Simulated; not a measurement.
Computed with frozen-core CCSD(T)/cc-pVQZ // B3LYP-D3(BJ)/def2-TZVP.

Input:
```yaml
crystal:
  periodic: [false, false, false]
  atoms:
    - { symbol: Si, position_ang: [2.062207, 0.02214, 0.009512] }
    - { symbol: Si, position_ang: [-0.136248, -0.046772, -0.000664] }
    - { symbol: H, position_ang: [-0.9249, -1.30328, -0.005191] }
    - { symbol: H, position_ang: [-1.002388, 1.157633, -0.003729] }
basis:
  gaussian: { orbitals: cc-pVQZ }
correlation:
  method: ccsd_t
```

Output:

```
WARN dft: RAYON_NUM_THREADS=2 ignored (pool sized by the plan → 2); use --threads N
Functional definition: HF
1053 factors; integrals over basis functions are off by at most 8.0e-4 eV
mean field evaluation 1: about -15752.8094 eV, gradient 1.2e1 eV
mean field evaluation 2: about -15752.8125 eV, gradient 1.2e1 eV
mean field evaluation 4: about -15753.9442 eV, gradient 2.0e0 eV
mean field evaluation 8: about -15753.9828 eV, gradient 8.4e-4 eV
mean field evaluation 16: about -15753.9417 eV, gradient 2.0e0 eV
mean field evaluation 32: about -15751.3503 eV, gradient 3.7e0 eV
mean field -15753.98277347 eV, -578.9481884918 hartree, gradient 1.6e-6 eV, S^2 0.000000; 1 other end points of the search recorded, 0 dependent functions left out; unrestricted orbitals would lower it
determinant -15753.98277347 eV, -578.9481884918 hartree, with singles and doubles -15761.26886682 eV, -579.2159474838 hartree
determinant -15751.42389540 eV, -578.8541514572 hartree, with singles and doubles -15758.52324712 eV, -579.1150478210 hartree
10 core orbitals not correlated
reference -15753.98277347 eV, -578.9481884918 hartree; 5, 5 occupied and 163, 163 virtual orbitals, 1053 factors
second order -6.10215289 eV of doubles, -0.00000000 eV of singles
cycle   1  -7.01504506 eV  change   -4.1e-1 eV  update   2.9e-2
cycle   2  -7.04231795 eV  change   -2.7e-2 eV  update   5.9e-3
cycle   3  -7.04170094 eV  change    6.2e-4 eV  update   2.5e-3
cycle   4  -7.04277057 eV  change   -1.1e-3 eV  update   8.0e-4
cycle   5  -7.04303864 eV  change   -2.7e-4 eV  update   3.9e-4
cycle   6  -7.04310241 eV  change   -6.4e-5 eV  update   1.3e-4
cycle   7  -7.04317330 eV  change   -7.1e-5 eV  update   6.2e-5
cycle   8  -7.04318128 eV  change   -8.0e-6 eV  update   2.1e-5
cycle   9  -7.04317392 eV  change    7.4e-6 eV  update   6.6e-6
cycle  10  -7.04317063 eV  change    3.3e-6 eV  update   2.5e-6
perturbative correction -0.38525367 eV, -0.0141578111 hartree
Total energy: -15761.41119776 eV, -579.2211780495 hartree
```
